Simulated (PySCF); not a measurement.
Predicted microwave data (PBE0/pcSseg-1 in PySCF (dipole) on a GFN2-xTB geometry, gas phase) for one isomer of C5H8Cl4Si:

| Property | Result |
| --- | --- |
| Rotational constants | A = 687.0, B = 489.5, C = 431.8 MHz |
| Dipole components | \|μa\| = 1.86 D, \|μb\| = 2.35 D, \|μc\| = 0.18 D |
| Inertial defect | -597.75 u·Å² |
| κ | -0.55 |

Problem. Which candidate fits, each taken in the one conformer that was computed?
A. `[Cl:1][CH:2]([Cl:3])[C@@H:4]([Cl:5])[C@H:6]([Cl:7])[C@@H:8]1[CH2:9][SiH2:10]1` with Cl1–C2–C4–Cl5 59°, C2–C4–C6–Cl7 -60°, C4–C6–C8–C9 -82°
B. `[CH3:1]/[C:2](=[C:3](\[SiH3:4])[CH:5]([Cl:6])[Cl:7])[CH:8]([Cl:9])[Cl:10]` with C2–C3–C5–Cl6 64°, C1–C2–C8–Cl9 -67°
C. `[CH2:1]=[CH:2][CH2:3][C@H:4]([CH2:5][Cl:6])[Si:7]([Cl:8])([Cl:9])[Cl:10]` with C1–C2–C3–C4 116°, C2–C3–C4–C5 69°, C3–C4–C5–Cl6 62°

Solution. B. It is C/C(=C(\[SiH3])C(Cl)Cl)C(Cl)Cl, an asymmetric top, point group C1. The candidates at the same level (rigid rotor, commonest isotopes):

```tsv
SMILES	A (MHz)	B (MHz)	C (MHz)	μa (D)	μb (D)	μc (D)	Δ (u·Å²)	point group	rotor
C=CC[C@H](CCl)[Si](Cl)(Cl)Cl	725.2	482.9	381.8	0.14	0.69	0.00	-419.78	C1	asymmetric top
ClC(Cl)[C@@H](Cl)[C@H](Cl)[C@@H]1C[SiH2]1	941.4	385.1	353.0	2.54	0.91	1.27	-417.51	C1	asymmetric top
C/C(=C(\[SiH3])C(Cl)Cl)C(Cl)Cl	687.0	489.5	431.8	1.86	2.35	0.18	-597.75	C1	asymmetric top
```

`ClC(Cl)[C@@H](Cl)[C@H](Cl)[C@@H]1C[SiH2]1` has A 37 % too high; `C=CC[C@H](CCl)[Si](Cl)(Cl)Cl` has C 12 % too low. No structure here is proved a minimum.

Cost: 3 timed runs behind this (PBE0/pcSseg-1 NMR shielding; inputs of 18 atoms) needed 1.9 to 2 min of wall time each, on one thread of Arm Neoverse N1. The hosts were shared with other jobs.
